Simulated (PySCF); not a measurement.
Isomers of C3H4Cl2. Isolated molecules, 0 K electronic values unless said otherwise. Strings in code marks are SMILES.

The numbers are results of PBE-D3(BJ)/def2-TZVP // B3LYP-D3(BJ)/def2-TZVP in PySCF, not measurements. Delta-SCF ions had no search for a lower state. Excitations are Tamm–Dancoff values on a coarser integration grid. The basis has no diffuse functions, so Rydberg states are missing or too high.

```tsv
species	HOMO–LUMO gap (eV)	vertical ionisation energy (Delta-SCF) (eV)	LUMO (eV)	S1–T1 gap (TDA) (eV)	S1 excitation (TDA) (eV)
`C/C(Cl)=C\Cl`	4.68	8.97	-1.31	1.37	5.31
`ClC1(Cl)CC1`	5.54	9.61	-1.05	0.54	5.80
`CC=C(Cl)Cl`	4.83	9.00	-1.20	1.36	5.39
```
